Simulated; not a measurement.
Ideal-gas functions of `Br[SiH]1BC1` at 600 K and 1 bar, from a frequency run at PBE0-D4/def2-TZVP.

Molar mass 134.84 g/mol, point group C1 (symmetry number 1), electronic degeneracy 1, moments of inertia 40.099, 312.094, 316.801 u Å². Harmonic wavenumbers (cm⁻¹, unscaled): 142, 187, 306, 404, 558, 599, 639, 732, 781, 848, 872, 984, 1180, 1440, 2262, 2715, 3085, 3156.

Use S(trans) = R[1.5 ln M + 2.5 ln T − 1.1517]; rotational temperatures θ = 24.2544 K / I; S(rot) = R[ln(√π/σ · √(T³/θAθBθC)) + 1.5]; for each mode x = 1.438777 ν̃/T, S = R[x/(eˣ − 1) − ln(1 − e⁻ˣ)] and H = RT x/(eˣ − 1); 1 cm⁻¹ = 0.0119627 kJ/mol; R = 8.31446 J/(mol·K).

Problem. By hand: the entropy, in J/(mol·K).

Solution. Translation 184.6. Rotation: θ = 0.6049, 0.0777, 0.0766 K, giving 120.4. Vibration, mode by mode: 17.31, 15.05, 11.07, 8.90, 6.49, 5.98, 5.53, 4.63, 4.22, 3.71, 3.55, 2.87, 1.98, 1.21, 0.24, 0.09, 0.04, 0.04, in all 92.9. Electronic 0.0. Sum 397.9 J/(mol·K).

Problem. By hand: H − E and G − E in kJ/mol, counted from the electronic energy.

Solution. Zero-point energy ½ × 20890 × 0.0119627 = 125.0; thermal vibration 30.6; translation, rotation and pV give 4 RT = 20.0. H − E = 175.6 kJ/mol, and G − E = 175.6 − 600 × 397.9/1000 = -63.1 kJ/mol.

Vibration gives 23 % of the entropy, 17.3 J/(mol·K) of it from the mode under 150 cm⁻¹: soft modes count most, and the harmonic formula is weakest for them. The sum counts one conformer and one mirror image; others add a mixing term.

Wall-clock times of runs on this molecule (8 atoms): PBE0-D4/def2-TZVP relaxation, 65 s; PBE0-D4/def2-TZVP vibrational analysis, 4.9 min. They ran on 2 threads of Arm Neoverse N1. The hosts were shared with other jobs. The program was a development build.
